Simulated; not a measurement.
Calculated with an electronic-structure code (gas phase, PBE0-D4/def2-TZVP geometries, no zero-point term in ΔE). CBS: MP2 limit from def2 TZ/QZ plus the TZ coupled-cluster correction, frozen cores. Functionals use def2-TZVPP. For As outer-core shells are correlated without core-valence functions, which leaves a few kJ/mol of doubt a bond. Scalar relativity is left out up to krypton. One conformer a species, not always the lowest.

`OC(O)O[SiH3]` + `O[AsH2]` → `O[AsH][SiH3]` + `OC(O)O`  (ligand exchange at the Si–O bond)

```json
{"species": "`OC(O)O[SiH3]`", "PBE energy (Eh)": "-556.59608"}
{"species": "`O[AsH2]`", "PBE energy (Eh)": "-2312.51087"}
{"species": "`O[AsH][SiH3]`", "PBE energy (Eh)": "-2603.06887"}
{"species": "`OC(O)O`", "PBE energy (Eh)": "-266.02178"}
```

(1) Work out ΔE.

Largest T1 diagnostic among the species: 0.012.

Results:

(1) ΔE = (-2603.06887) + (-266.02178) − (-556.59608) − (-2312.51087) = 0.01630 Eh = +42.8 kJ/mol. CCSD(T)/CBS gives +62.2 kJ/mol.

From PBE to PBE0 (25 % exact exchange), in def2-TZVPP and without D4, ΔE moves by +5.6 kJ/mol. In def2-TZVPP, CCSD(T) changes the Hartree–Fock value by −16.0 kJ/mol (the triples alone add −2.2 kJ/mol) and MP2 changes it by −13.9 kJ/mol.

Wall-clock times of runs on species here (5 to 11 atoms): PBE0-D4/def2-TZVPP single point (4 runs), 1.1 to 3.5 s each on 2 to 4 threads; PBE0-D4/def2-TZVP vibrational analysis (3 runs), 28 s to 1.9 min each on 2 threads. They ran on Arm Neoverse V1 or Arm Neoverse V2. The hosts were shared with other jobs. The program was a development build.
